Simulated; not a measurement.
Species: Db7+. Configuration: [Rn] 5f12.

Calculated with a radial shooting solver on a logarithmic mesh with Libxc functionals: scalar-relativistic Kohn-Sham, LDA (Slater exchange, Perdew-Wang correlation), spin-polarised, spherical densities, finite nucleus; open shells are filled with parallel spins first (spin-orbit coupling, left out, can overturn this in heavy ions); Fermi nuclear charge, rms radius 5.96 fm (estimated from 0.836 A^(1/3) + 0.57 fm).

Energy parts (hartree):
part                        energy
total                  -39417.7649
kinetic                 49595.1703
electron-nucleus      -102415.0314
Hartree                 13983.2256
exchange-correlation     -581.1295

Orbitals (lengths in bohr, moments of r in powers of bohr; r(max) is where P^2 peaks):
orbital  occ.  eigenvalue (hartree)    r(max)      <r^2>
1s down     1             -5939.175  0.006220  0.0001758
1s up       1             -5939.175  0.006220  0.0001758
2s up       1             -1175.171   0.03883   0.002578
2s down     1             -1175.170   0.03883   0.002578
2p up       3             -922.3615   0.03477   0.002516
2p down     3             -922.3605   0.03477   0.002516
3s up       1             -311.6316    0.1112    0.01662
3s down     1             -311.6168    0.1112    0.01662
3p up       3             -243.4409    0.1176    0.01902
3p down     3             -243.4250    0.1176    0.01902
3d up       5             -196.0664   0.09689    0.01607
3d down     5             -196.0532   0.09688    0.01607
4s up       1             -88.10452    0.2464    0.07476
4s down     1             -88.09359    0.2464    0.07476
4p up       3             -65.95889    0.2704    0.09135
4p down     3             -65.94873    0.2704    0.09134
4d up       5             -47.91635    0.2728    0.09849
4d down     5             -47.90511    0.2728    0.09847
4f up       7             -30.26539    0.2313    0.09103
4f down     7             -30.24997    0.2314    0.09100
5s up       1             -23.93748    0.4958     0.2961
5s down     1             -23.89566    0.4956     0.2958
5p up       3             -16.67835    0.5598     0.3877
5p down     3             -16.62843    0.5596     0.3874
5d up       5             -10.29991    0.6195     0.5084
5d down     5             -10.24642    0.6192     0.5084
6s up       1              -6.50135     1.006      1.281
6s down     1              -6.46204     1.007      1.287
6p up       3              -4.59249     1.202      1.879
6p down     3              -4.56524     1.205      1.891
5f up       7              -4.40591    0.7122     0.8378
5f down     5              -4.35538    0.7122     0.8430
6d up       0              -2.93799     1.511      3.079
6d down     0              -2.92315     1.517      3.103
7s up       0              -2.65661     2.073      5.105
7s down     0              -2.64871     2.078      5.130

The highest occupied level is 5f down at -118.52 eV. Summed over all electrons, <r^2> = 35.25 bohr^2, which gives a Langevin (diamagnetic) susceptibility term of -27.9 x 10^-6 cm^3/mol. The spin density at the nucleus is -12.24 e/bohr^3 (1s -0.01, 2s -4.17, 3s -16.93, 4s 11.64, 5s -46.53, 6s 43.76). For comparison, the ionisation energy in NIST's Atomic Spectra Database is 126 eV (theoretical). In exact Kohn-Sham theory the highest level is minus the ionisation energy, but local and semilocal functionals leave it too shallow, through self-interaction and a potential that decays too fast; potentials with the right tail come closer. The density falls to 0.001 e/bohr^3 at r = 2.72 bohr. Spin moment in Bohr magnetons: 2.

The run behind this took 0.32 s of wall time on one thread (processor not recorded).
